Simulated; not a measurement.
Spin states of [Al(OSiH3)2]+ ([SiH3][O][Al+][O][SiH3]). Each multiplicity (1, 3) was relaxed separately from this start (or a copy with other small noise):

```xyz
11

Al     0.0053    -0.0552     0.0377
O     -1.3072     0.1249     0.9156
Si    -2.7745     0.3350     1.8033
H     -2.6584    -0.6458     2.8594
H     -3.8174     0.0762     0.7815
H     -2.7038     1.7337     2.2149
O      1.3267    -0.1779    -0.8967
Si     2.8263    -0.3851    -1.8006
H      2.3654    -1.2095    -2.8586
H      3.7178    -0.8685    -0.8331
H      3.0198     1.0722    -2.2234
```

Charge 1. Energies are electronic, without zero-point terms. Only these multiplicities were tried. The multiplicity alone is fixed; the spatial state is the one that the search reached.

Q: What spin state does PBE0/def2-TZVP (unrestricted) prefer here?

A: Singlet < triplet. The singlet lies lowest; the triplet follows 67.5 kcal/mol above it.

```
state    ΔE (kcal/mol)  <S²>  point group                 bonding                                                                Hessian
-------  -------------  ----  -----------  ----------------------  ---------------------------------------------------------------------
singlet            0.0  0.00           D3      same bonds, linear  very flat minimum (lowest mode 14 cm⁻¹; its symmetry is not resolved)
triplet           67.5  2.01          C2v  same bonds, bent, 103°                                                                minimum
```

- singlet: distances Al1–O2 1.606 Å, Al1–O7 1.606 Å; angles at Al1 180°.
- triplet: distances Al1–O2 1.713 Å, Al1–O7 1.713 Å; angles at Al1 103°.
